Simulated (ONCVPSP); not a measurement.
Br: ONCV pseudisation with Wu-Cohen, non-relativistic reference atom.

- Element: bromine
- Generator: ONCVPSP 4.0.1
- Type: optimised norm-conserving Vanderbilt (ONCV)
- Functional: Wu-Cohen
- Relativity: non-relativistic
- Frozen core: [Ar] 3d10
- Valence charge: 7
- Reference configuration: 4s2 4p5
- Partial waves: 4s: rc 1.50 bohr, ncon 3, nbas 7, qcut 4.9 1/bohr, 2 projectors, debl 1.1 Ha; 4p: rc 1.50 bohr, ncon 4, nbas 8, qcut 4.5 1/bohr, 3 projectors, debl 0.6 Ha; d scattering state at 0.4 Ha: rc 1.45 bohr, ncon 4, nbas 7, qcut 7 1/bohr, 3 projectors, debl 3 Ha
- Local potential: polynomial inside 1.00 bohr (lpopt 5, dvloc0 1 Ha)
- Core correction: none

Calculated quality:

- Cutoffs needed: 12 Ha and 66 Ha (the cutoffs (Ha) at which the residual kinetic energy of the hardest occupied pseudo-wave falls to 1 and 0.1 mHa per electron) The cutoffs count occupied waves only; projector 3 of the d channel, the hardest unoccupied one, needs 145 Ha at the loose tolerance.
- Ghost test: ghosts flagged at negative energy: p at -153.0 eV, d at -71.1 eV; GHOST(+) flagged for s at 21.1 eV, p at 338.9 eV; a true bound ghost makes a file unfit for plane-wave use
- Largest excitation error: +4.3 meV (all-electron minus pseudo) for 4s2 4p2, out of 4 test configurations

Generation and tests took about 4.1 s on one core of a shared server CPU.
